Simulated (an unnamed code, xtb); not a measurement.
## Two structures of C3H9AlOSi

Structure a: a singlet given by its coordinates. Structure b: a singlet given by its coordinates. Both are isolated molecules in the gas phase, relaxed with PBE0-D3(BJ)/def2-SVP.

a (Å):

```xyz
15

C    -1.7802    1.2120    0.1947
C    -0.7404    1.9682   -0.1738
C     0.9814   -1.2656    0.8720
Al   -0.8393   -1.4900    0.2306
O    -1.8693   -0.1190    0.0889
Si    2.3078   -1.2141   -0.4539
H    -2.6845    1.6730    0.6154
H     0.1621    1.5389   -0.6187
H    -0.7885    3.0510   -0.0507
H    -1.5238   -2.8557   -0.1628
H     1.2248   -2.0990    1.5556
H     1.0344   -0.3246    1.4484
H     2.0484   -0.0892   -1.4081
H     3.6784   -1.0278    0.1159
H     2.3034   -2.4844   -1.2464
```

Close contacts (Å): C1–C2 1.34, C1–O5 1.34, C3–Al4 1.94, C3–Si6 1.88, Al4–O5 1.72, C1–H7 1.10, C2–H8 1.09, C2–H9 1.09, C3–H11 1.10, C3–H12 1.10, Al4–H10 1.58, Si6–H13 1.50, Si6–H14 1.50, Si6–H15 1.50.

b (Å):

```xyz
15

C     1.9257   -1.9312   -0.8393
C    -0.7812    2.2005   -2.4337
C    -1.1056    1.2144   -1.5900
Al    1.3399   -0.0840   -0.9869
O    -0.3475    0.1540   -1.2859
Si    2.6798    1.9594   -0.7945
H     2.6036   -2.1923   -1.6703
H     1.0756   -2.6307   -0.8636
H     2.4909   -2.1028    0.0920
H     3.0073    2.5146   -2.1491
H     3.9837    1.7101   -0.0974
H     1.9484    3.0234   -0.0358
H     0.1700    2.2125   -2.9743
H    -1.4813    3.0183   -2.6094
H    -2.0799    1.2132   -1.0820
```

Close contacts (Å): C1–Al4 1.94, C2–C3 1.34, C3–O5 1.34, Al4–O5 1.73, Al4–Si6 2.45, C1–H7 1.10, C1–H8 1.10, C1–H9 1.10, C2–H13 1.09, C2–H14 1.09, C3–H15 1.10, Si6–H10 1.50, Si6–H11 1.50, Si6–H12 1.50.

**Question.** Estimate E(b) − E(a) at the level CCSD(T)/def2-SVP + ΔMP2/def2-TZVPP.

**Answer.** Too close to call at this level: CCSD(T)/def2-SVP + ΔMP2/def2-TZVPP gives E(b) − E(a) = +0.46 kcal/mol.

How the difference moves with the method:

```csv
level,geometry,E(b) − E(a) (kcal/mol),departure from the last row (kcal/mol),"job, with rough time for the two"
PBE0-D3(BJ)/def2-SVP,PBE0-D3(BJ)/def2-SVP,−2.09,−2.54,"optimisation, 4.2 min"
HF/def2-SVP,PBE0-D3(BJ)/def2-SVP,+1.68,+1.22,part of the CCSD(T) run
MP2/def2-SVP,PBE0-D3(BJ)/def2-SVP,+1.77,+1.31,part of the CCSD(T) run
CCSD(T)/def2-SVP,PBE0-D3(BJ)/def2-SVP,+0.06,−0.39,single point
CCSD(T)/def2-SVP + ΔMP2/def2-TZVPP,PBE0-D3(BJ)/def2-SVP,+0.46,,"single point, 41 s"
```

The largest departure from CCSD(T)/def2-SVP + ΔMP2/def2-TZVPP is that of PBE0-D3(BJ)/def2-SVP, 2.54 kcal/mol. A small imaginary or near-zero mode remains, so no thermal terms are given. Levels run at GFN2-xTB geometries aren't shown. The last row adds to CCSD(T) the change of the MP2 difference between the two basis sets, here +0.39 kcal/mol.

The correlated steps freeze 14 core orbitals. Run with the unnamed code, xtb 6.7.1; the last row on 2 threads of Intel(R) Xeon(R) 6975P-C (Granite Rapids) on a shared host.

Wall times with 15 atoms in the input: unnamed code (10 runs), 0.18 s to 2.4 min each. They ran on 2 threads of Intel Xeon 6975P-C (Granite Rapids). The times give a sense of scale. The machines were shared, and the unnamed code was a development build.
